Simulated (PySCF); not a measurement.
Isomers of C3H11NOSi3, from PBE0-D3(BJ)/def2-SVP geometry optimisation, gas phase in PySCF. One conformer each, no zero-point energy, no frequencies.

Question: Which isomer lies lower at this level?
A. `[CH:1]#[C:2][Si@@H:3]([O:4][SiH3:5])[SiH2:6][NH:7][CH3:8]` with C2–Si3–O4–Si5 -27°, C2–Si3–Si6–N7 61°, Si3–Si6–N7–C8 -62°: A = 1900, B = 619.7, C = 496.2 MHz, dipole 1.82 D
B. `[CH:1]#[C:2][SiH2:3][N:4]([SiH3:5])[SiH2:6][O:7][CH3:8]` with C2–Si3–N4–Si5 122°, Si3–N4–Si6–O7 -20°, N4–Si6–O7–C8 133°: A = 1460, B = 942.7, C = 660.2 MHz, dipole 1.77 D

Answer: B. That is `C#C[SiH2]N([SiH3])[SiH2]OC`, 3.4 kcal/mol below the other.

```
                     SMILES                                              mapped SMILES       E (Eh)  relative (kcal/mol)  relative (kJ/mol)  dipole (D)
 C#C[SiH2]N([SiH3])[SiH2]OC    [CH:1]#[C:2][SiH2:3][N:4]([SiH3:5])[SiH2:6][O:7][CH3:8]  -1118.31284                  0.0                0.0        1.77
C#C[Si@@H](O[SiH3])[SiH2]NC  [CH:1]#[C:2][Si@@H:3]([O:4][SiH3:5])[SiH2:6][NH:7][CH3:8]  -1118.30739                  3.4               14.3        1.82
```

As drawn, the higher has an N–H bond and an Si–Si bond, which the lower lacks.

Cost: of two timed runs behind this (PBE0-D3(BJ)/def2-SVP geometry optimisation; inputs of 19 atoms), the shorter took 5.8 min of wall time and the longer 9.1 min, on one thread of Arm Neoverse N1. The hosts were shared, so the times are rough.
